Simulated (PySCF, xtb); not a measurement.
CH3F2GaO, SMILES [Ga]([F])([F])[O]C. The values are those of a single conformer.

Harmonic wavenumbers (cm⁻¹) from GFN2-xTB in xtb at its own minimum, in rising order: 52, 74, 108, 119, 155, 265, 408, 477, 497, 1003, 1105, 1113, 1392, 1443, 1445, 2917, 2962, 2966.

What does PBE-D3(BJ)/def2-SVP in PySCF give at its own minimum? (The exact figures need the calculation; the answer reports its results.)

62, 99, 101, 177, 181, 271, 595, 693, 727, 1072, 1129, 1156, 1418, 1419, 1424, 2933, 3022, 3023. Paired by order, the mean absolute difference is 61 cm⁻¹ and the zero-point energies are 26.4 and 27.9 kcal/mol.
